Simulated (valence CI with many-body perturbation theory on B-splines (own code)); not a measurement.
Level structure of Rn V

Method: configuration interaction combined with many-body perturbation theory (CI+MBPT): four valence electrons over a frozen Dirac-Fock core [Xe] 4f14 5d10, a basis of 9 s, 9 p, 8 d, 6 f, 3 g, 1 h functions for each j, with the one-electron correlation potential Σ1, the two-electron term Σ2, the three-electron term Σ3, Breit, model QED; selected CI, second order for the rest, scaled by the run's own slope (own B-spline code, finite nucleus).

No measured spectrum was set against this ion. As an estimate, levels hold to about 250 cm⁻¹ or 0.2 % of their energy and the worst to 1 %, as in measured heavy ions of charge 2 to 7; those with d or f electrons hold less well.

Levels 1 to 39 of 39, with energies above the lowest level, (6s^2 6p1/2^2) J=0. "Leading %" is the weight of the configuration and term that name the level; weights of strongly mixed levels are sums over their largest components and can fall short, so below about 35 % the name and the second component can differ from the true leading terms, or belong to a minority configuration. In the jj column 3d3/2^4 stands for four electrons in 3d with j = 3/2. Lifetimes count E1, E2, E3, M1 and M2 decay at the calculated energies, and are blank where another channel may lead or the interval is too uncertain; long ones can be off by a factor of two.

| No. | Configuration | Term | J | E (cm⁻¹) | Leading % | Second component | Leading jj | Lifetime |
| --- | --- | --- | --- | --- | --- | --- | --- | --- |
| 1 | 6s2 6p2 | 3P | 0 | 0.0 | 76 | 22 % 6s2 6p2 1S | 6s^2 6p1/2^2 (97 %) |  |
| 2 | 6s2 6p2 | 3P | 1 | 34476 | 98 |  | 6s^2 6p1/2 6p3/2 (98 %) | 1.78 ms |
| 3 | 6s2 6p2 | 1D | 2 | 39915 | 55 | 43 % 6s2 6p2 3P | 6s^2 6p1/2 6p3/2 (96 %) | 34.0 ms |
| 4 | 6s2 6p2 | 3P | 2 | 79200 | 55 | 42 % 6s2 6p2 1D | 6s^2 6p3/2^2 (96 %) | 735 μs |
| 5 | 6s2 6p2 | 1S | 0 | 93293 | 75 | 22 % 6s2 6p2 3P | 6s^2 6p3/2^2 (95 %) | 368 μs |
| 6 | 6s 6p3 | 5S° | 2 | 133740 | 56 | 29 % 6s 6p3 3P° | 6s 6p1/2^2 6p3/2 (81 %) | 5.02 ns |
| 7 | 6s 6p3 | 3D° | 1 | 150890 | 49 | 18 % 6s 6p3 3P° | 6s 6p1/2^2 6p3/2 (72 %) | 544 ps |
| 8 | 6s 6p3 | 3D° | 2 | 164680 | 39 | 28 % 6s 6p3 5S° | 6s 6p1/2 6p3/2^2 (68 %) | 21.2 ns |
| 9 | 6s2 6p 6d | 3F° | 2 | 167530 | 63 | 25 % 6s2 6p 6d 1D° | 6s^2 6p1/2 6d3/2 (91 %) | 3.98 ns |
| 10 | 6s 6p3 | 3D° | 3 | 172970 | 52 | 21 % 6s2 6p 6d 3D° | 6s 6p1/2 6p3/2^2 (52 %) | 1.44 ns |
| 11 | 6s2 6p 6d | 3D° | 1 | 182940 | 47 | 17 % 6s2 6p 6d 1P° | 6s^2 6p1/2 6d3/2 (71 %) | 50.0 ps |
| 12 | 6s2 6p 6d | 3P° | 2 | 185040 | 27 | 26 % 6s 6p3 3D° | 6s^2 6p1/2 6d5/2 (58 %) | 115 ps |
| 13 | 6s2 6p 6d | 3F° | 3 | 185110 | 47 | 37 % 6s 6p3 3D° | 6s^2 6p1/2 6d5/2 (50 %) | 198 ps |
| 14 | 6s2 6p 7s | 3P° | 0 | 185640 | 51 | 42 % 6s 6p3 3P° | 6s^2 6p1/2 7s (51 %) | 975 ps |
| 15 | 6s2 6p 7s | 3P° | 1 | 188030 | 60 | 25 % 6s2 6p 7s 1P° | 6s^2 6p1/2 7s (86 %) | 110 ps |
| 16 | 6s2 6p 7s | 3P° | 0 | 190530 | 46 | 45 % 6s 6p3 3P° | 6s^2 6p1/2 7s (46 %) | 128 ps |
| 17 | 5f 6s2 6p | 3G | 3 | 193070 | 67 | 24 % 5f 6s2 6p 1F | 5f5/2 6s^2 6p1/2 (96 %) | 24.5 ns |
| 18 | 6s 6p3 | 3P° | 1 | 193700 | 34 | 28 % 6s 6p3 3D° | 6s 6p1/2 6p3/2^2 (66 %) | 181 ps |
| 19 | 6s 6p3 | 1D° | 2 | 197330 | 41 | 17 % 6s2 6p 6d 3D° | 6s 6p1/2 6p3/2^2 (50 %) | 98.2 ps |
| 20 | 5f 6s2 6p | 3D | 3 | 197690 | 42 | 35 % 5f 6s2 6p 3F | 5f7/2 6s^2 6p1/2 (95 %) | 12.9 ns |
| 21 | 5f 6s2 6p | 3G | 4 | 199360 | 49 | 30 % 5f 6s2 6p 3F | 5f7/2 6s^2 6p1/2 (94 %) | 34.1 ns |
| 22 | 5f 6s2 6p | 3F | 2 | 200630 | 58 | 20 % 5f 6s2 6p 3D | 5f5/2 6s^2 6p1/2 (93 %) | 11.2 ns |
| 23 | 6s 6p3 | 3S° | 1 | 204020 | 39 | 25 % 6s 6p3 1P° | 6s 6p1/2 6p3/2^2 (79 %) | 62.7 ps |
| 24 | 6s2 6p 6d | 3P° | 2 | 213440 | 32 | 29 % 6s2 6p 6d 1D° | 6s^2 6p3/2 6d5/2 (66 %) | 1.13 ns |
| 25 | 6s2 6p 6d | 3F° | 4 | 215430 | 97 |  | 6s^2 6p3/2 6d5/2 (97 %) | 222 μs |
| 26 | 6s2 6p 6d | 3D° | 3 | 220220 | 41 | 30 % 6s2 6p 6d 3F° | 6s^2 6p3/2 6d3/2 (71 %) | 59.4 ps |
| 27 | 6s2 6p 6d | 3D° | 2 | 221130 | 43 | 16 % 6s 6p3 1D° | 6s^2 6p3/2 6d3/2 (73 %) | 42.4 ps |
| 28 | 6s2 6p 6d | 3P° | 1 | 221440 | 35 | 32 % 6s2 6p 6d 3D° | 6s^2 6p3/2 6d3/2 (76 %) | 51.4 ps |
| 29 | 6s2 6p 7p | 3D | 1 | 222340 | 70 | 24 % 6s2 6p 7p 1P | 6s^2 6p1/2 7p1/2 (97 %) | 888 ps |
| 30 | 6s2 6p 6d | 3P° | 0 | 223270 | 87 | 9 % 6s 6p3 3P° | 6s^2 6p3/2 6d3/2 (87 %) | 56.7 ps |
| 31 | 6s2 6p 7p | 3P | 0 | 228010 | 72 | 24 % 6s2 6p 7p 1S | 6s^2 6p1/2 7p1/2 (96 %) | 879 ps |
| 32 | 6s2 6p 7s | 1P° | 1 | 228350 | 28 | 25 % 6s2 6p 6d 3P° | 6s^2 6p3/2 7s (44 %) | 209 ps |
| 33 | 6s2 6p 7s | 3P° | 2 | 230930 | 93 |  | 6s^2 6p3/2 7s (93 %) | 208 ps |
| 34 | 6s2 6p 6d | 1F° | 3 | 232670 | 59 | 32 % 6s2 6p 6d 3D° | 6s^2 6p3/2 6d5/2 (74 %) | 53.8 ps |
| 35 | 5f 6s2 6p | 1F | 3 | 233590 | 45 | 26 % 5f 6s2 6p 3G | 5f5/2 6s^2 6p3/2 (79 %) | 14.6 ns |
| 36 | 5f 6s2 6p | 3F | 4 | 235690 | 59 | 37 % 5f 6s2 6p 3G | 5f7/2 6s^2 6p3/2 (59 %) | 14.6 ns |
| 37 | 5f 6s2 6p | 3G | 5 | 236190 | 96 |  | 5f7/2 6s^2 6p3/2 (96 %) | 43.6 ns |
| 38 | 6s2 6p 7p | 3P | 1 | 236380 | 49 | 25 % 6s2 6p 7p 3S | 6s^2 6p1/2 7p3/2 (96 %) | 538 ps |
| 39 | 6s2 6p 7p | 3D | 2 | 236550 | 50 | 25 % 6s2 6p 7p 1D | 6s^2 6p1/2 7p3/2 (89 %) | 627 ps |

The ionisation energy to 6s2 6p 2P°_1/2 of the next ion comes out as 53.354 eV (NIST: 52.9 ± 1.9 eV (theoretical)). All 39 levels together are meant to be complete up to 237130 cm⁻¹.

Run time: the calculation behind this took 2.6 min of wall time on one thread of Arm Neoverse V1. The host was shared with other jobs, which can slow a run.
